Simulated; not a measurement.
`C#Cc1ccc(C#Cc2ccc(C#Cc3ccccc3)cc2)cc1` with charge +1. Total charge 1; doublet. Geometry r2SCAN-D4/def2-SVP, that of the neutral singlet; atoms count from 1.

```xyz
38

C    -9.159   -4.762    0.686
C    -8.080   -4.202    0.605
C    -6.818   -3.548    0.510
C    -6.488   -2.491    1.387
C    -5.258   -1.853    1.296
C    -4.312   -2.247    0.323
C    -3.051   -1.592    0.229
C    -1.968   -1.026    0.148
C    -0.709   -0.370    0.054
C     0.405   -0.836    0.788
C     1.634   -0.195    0.695
C     1.797    0.937   -0.134
C     3.056    1.593   -0.230
C     4.141    2.155   -0.311
C     5.403    2.812   -0.406
C     5.729    3.869    0.472
C     6.964    4.508    0.375
C     7.893    4.109   -0.592
C     7.580    3.062   -1.466
C     6.347    2.416   -1.378
C     0.683    1.403   -0.868
C    -0.547    0.762   -0.775
C    -4.642   -3.305   -0.554
C    -5.873   -3.943   -0.462
H   -10.111   -5.256    0.756
H    -7.215   -2.180    2.143
H    -5.009   -1.036    1.978
H     0.288   -1.711    1.432
H     2.491   -0.563    1.266
H     5.000    4.177    1.226
H     7.205    5.325    1.061
H     8.862    4.612   -0.663
H     8.303    2.746   -2.223
H     6.098    1.598   -2.058
H     0.800    2.278   -1.512
H    -1.403    1.130   -1.346
H    -3.916   -3.616   -1.309
H    -6.121   -4.760   -1.143
```

Single mean-field runs in def2-TZVP are fitted with def2-universal-jkfit.

Question: Estimate the Mulliken populations of the heavy atoms from the PBE0/def2-TZVP orbitals of the program.

Answer: 
```csv
atom,charge (e),spin (α − β)
C1,-0.03,0.12
C2,0.02,-0.03
C3,0.02,0.09
C4,-0.17,0.00
C5,-0.17,0.01
C6,0.02,0.07
C7,0.18,0.13
C8,0.15,0.06
C9,0.03,0.13
C10,-0.16,0.00
C11,-0.16,0.02
C12,0.02,0.12
C13,0.10,0.01
C14,0.22,0.18
C15,0.03,0.01
C16,-0.18,0.02
C17,-0.14,-0.01
C18,-0.07,0.03
C19,-0.14,-0.01
C20,-0.18,0.02
C21,-0.16,0.02
C22,-0.16,0.00
C23,-0.17,0.01
C24,-0.17,0.00
```
Mulliken values and Mayer orders depend strongly on the basis.

Question: Where does the spin sit?

Answer: Summed by element: C 1.01, H -0.01, of 1 unpaired in all. Largest on single atoms: C14 0.18, C7 0.13, C9 0.13.

Question: And the Mayer bond orders between bonded heavy atoms (over 0.3)?

Answer: C1–C2 2.60 (1.22 Å); C2–C3 1.18 (1.42 Å); C3–C4 1.31 (1.41 Å); C3–C24 1.31 (1.41 Å); C4–C5 1.48 (1.39 Å); C5–C6 1.28 (1.41 Å); C6–C7 1.17 (1.42 Å); C6–C23 1.28 (1.41 Å); C7–C8 2.47 (1.22 Å); C8–C9 1.18 (1.42 Å); C9–C10 1.27 (1.41 Å); C9–C22 1.27 (1.41 Å); C10–C11 1.50 (1.39 Å); C11–C12 1.28 (1.41 Å); C12–C13 1.18 (1.42 Å); C12–C21 1.28 (1.41 Å); C13–C14 2.45 (1.22 Å); C14–C15 1.11 (1.43 Å); C15–C16 1.32 (1.41 Å); C15–C20 1.32 (1.41 Å); C16–C17 1.47 (1.39 Å); C17–C18 1.40 (1.40 Å); C18–C19 1.40 (1.40 Å); C19–C20 1.47 (1.39 Å); C21–C22 1.50 (1.39 Å); C23–C24 1.48 (1.39 Å).
